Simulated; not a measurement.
Molecule: C2H10O2Si2 (charge 0, singlet). 
Geometry from a B3LYP-D3(BJ)/def2-TZVP optimisation:
```
Si
O 1 1.6466
Si 2 1.6356 1 143.74
O 1 1.6534 2 110.01 3 -53.84
H 4 0.9601 1 118.47 2 -65.04
H 3 1.4794 2 108.49 1 -160.54
H 3 1.4820 6 109.15 2 120.29
H 3 1.4830 6 109.23 7 118.85
C 1 1.8568 2 110.04 3 61.86
H 9 1.0916 1 111.01 2 179.58
H 9 1.0918 10 107.86 1 -121.45
H 9 1.0919 10 108.16 11 -116.64
C 1 1.8611 2 106.40 3 -174.72
H 13 1.0918 1 111.12 2 179.64
H 13 1.0921 14 108.15 1 -121.78
H 13 1.0926 14 108.08 15 -116.08
```

Basis-set convergence of Hartree-Fock and CCSD correlation energies (hartree) with the program. Correlated levels leave the core frozen unless marked. No spin-orbit coupling. Non-relativistic.

```csv
basis,functions,E(HF),"E(corr, CCSD)"
cc-pV(D+d)Z,152,-809.33988,-0.92702
cc-pV(T+d)Z,338,-809.46138,-1.13589
cc-pV(Q+d)Z,648,-809.48747,-1.20420
```

Extrapolating the two largest sets (X = 3 and 4) as X^-3: E(corr) = (64·(-1.20420) - 27·(-1.13589))/37 = -1.2540 Eh, an estimate of the basis-set limit. The largest set recovers 96.0 % of it, the smallest 73.9 %.
